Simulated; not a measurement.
Species: the gallium ion Ga4+. Configuration: [Ne] 3s2 3p5.5 3d9 4f0.5 (fractional occupations, a model configuration). All-electron calculation, Dirac Kohn-Sham, exchange-only LDA, spin-unpolarised, spherical densities, finite nucleus; open shells fill j = l - 1/2 first; Fermi nuclear charge, rms radius 3.9973 fm. Program: a radial shooting solver on a logarithmic mesh with Libxc functionals.

Normalised radial functions P(r) = r R(r) (large component), r in bohr:

r           3p1/2
0.003283   0.0052
0.003791   0.0066
0.004378   0.0085
0.005016   0.0106
0.005793   0.0136
0.00669    0.0174
0.007726   0.0223
0.008852   0.0281
0.01022    0.0360
0.01181    0.0459
0.01353    0.0578
0.01562    0.0735
0.01804    0.0931
0.02067    0.1160
0.02387    0.1455
0.02757    0.1813
0.03158    0.2216
0.03648    0.2714
0.04212    0.3288
0.04826    0.3892
0.05574    0.4582
0.06437    0.5295
0.07375    0.5945
0.08517    0.6547
0.09836    0.6973
0.1127     0.7119
0.1301     0.6895
0.1503     0.6172
0.1736     0.4867
0.1989     0.3068
0.2297     0.0606
0.2652    -0.2294
0.3039    -0.5222
0.3509    -0.8218
0.4053    -1.0757
0.4643    -1.2442
0.5363    -1.3262
0.6193    -1.3031
0.7096    -1.1953
0.8195    -1.0147
0.9464    -0.7983
1.084     -0.5912
1.252     -0.3953
1.446     -0.2398
1.657     -0.1354
1.913     -0.0655
2.21      -0.0275
2.532     -0.0105
2.924     -0.0032
3.377     -0.0008
3.9       -0.0001
4.468     0.0000
5.16      0.0000
5.959     0.0000
6.827     0.0000
7.884     0.0000
9.106     0.0000
10.43     0.0000
12.05     0.0000

3p1/2: eigenvalue -166.11 eV, 1 radial node at r = 0.237 bohr, <r> = 0.660 bohr, 90 % of the charge inside 1.01 bohr.

Time and hardware: the run behind this took 0.11 s of wall time on one thread (processor not recorded).
